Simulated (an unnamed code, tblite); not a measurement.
Forces on [Al(SCN)(H2O)5]2+ (CH10AlNO5S²⁺) at its PBE-D4/def2-SVP geometry. Total charge 2; singlet.

The xTB rows come from tblite. Another isomer (singlet) lies 0.99 eV lower at PBE0-D4/def2-TZVP; other spin states weren't run for this one.

GFN1-xTB (tblite), largest force 2.97 eV/Å:

```xyz
19
positions Å, forces eV/Å
Al    0.055    0.108    0.159    1.140   -0.095    0.079
C     2.008   -1.569   -1.031   -0.733   -1.438   -1.798
N     1.547   -2.249   -1.882    1.039    1.731    2.183
O    -1.810    0.734    0.187   -0.579    0.194   -0.109
O     0.304    1.016   -1.569    0.121    0.081   -1.053
O    -0.193   -0.635    1.964   -0.209   -0.599    0.771
O     0.397    1.871    1.023    0.628    0.783    0.408
O    -0.697   -1.435   -0.742    0.243   -1.101   -0.167
S     2.323   -0.482    0.220   -1.025   -0.227   -0.489
H    -2.116    1.602    0.526    0.058   -0.667   -0.290
H    -2.557    0.300   -0.279    0.425    0.452    0.392
H     1.183    0.955   -2.008   -0.741    0.192    0.124
H    -0.363    1.188   -2.270    0.582   -0.045    0.365
H     0.537   -1.185    2.333   -0.669    0.381   -0.055
H    -0.980   -0.726    2.544    0.655   -0.031   -0.235
H     0.815    2.603    0.519   -0.305   -0.403    0.515
H     0.691    1.965    1.956   -0.195    0.124   -0.664
H    -1.152   -2.178   -0.291    0.261    0.388   -0.515
H     0.010   -1.883   -1.359   -0.696    0.279    0.539
```

GFN2-xTB (tblite), largest force 3.00 eV/Å:

```
Al -0.124 0.295 -0.055
C -0.963 -0.964 -1.413
N 1.281 1.703 2.110
O -0.218 0.129 -0.123
O 0.017 -0.295 -0.485
O -0.080 -0.352 0.143
O 0.559 0.164 0.118
O 0.377 -0.607 0.344
S -0.215 -0.617 -0.642
H 0.150 -0.641 -0.237
H 0.480 0.331 0.351
H -0.612 0.133 0.240
H 0.431 -0.028 0.376
H -0.525 0.384 -0.147
H 0.509 0.053 -0.254
H -0.310 -0.425 0.398
H -0.208 -0.001 -0.613
H 0.154 0.459 -0.500
H -0.701 0.279 0.389
```

PBE-D4/def2-TZVP (unnamed code), largest force 0.69 eV/Å:

```
Al 0.017 -0.132 -0.110
C -0.226 -0.222 -0.285
N 0.343 0.390 0.457
O -0.230 0.091 -0.008
O 0.053 0.084 -0.243
O 0.013 -0.133 0.218
O 0.130 0.209 0.104
O -0.041 -0.162 0.006
S -0.016 -0.161 -0.200
H 0.084 -0.147 -0.045
H 0.159 0.048 0.068
H -0.151 -0.033 0.126
H 0.073 -0.052 0.152
H -0.134 0.100 -0.101
H 0.105 0.045 -0.126
H -0.077 -0.142 0.060
H -0.068 -0.052 -0.151
H 0.054 0.171 -0.030
H -0.087 0.098 0.107
```

Wall-clock times with 19 atoms in the input: PBE-D4/def2-TZVP single point in the unnamed code, 5.5 s on 4 threads, on Arm Neoverse V2. Each time covers all that its run computed. The hosts were shared, so the times are rough. The unnamed code was a development build.
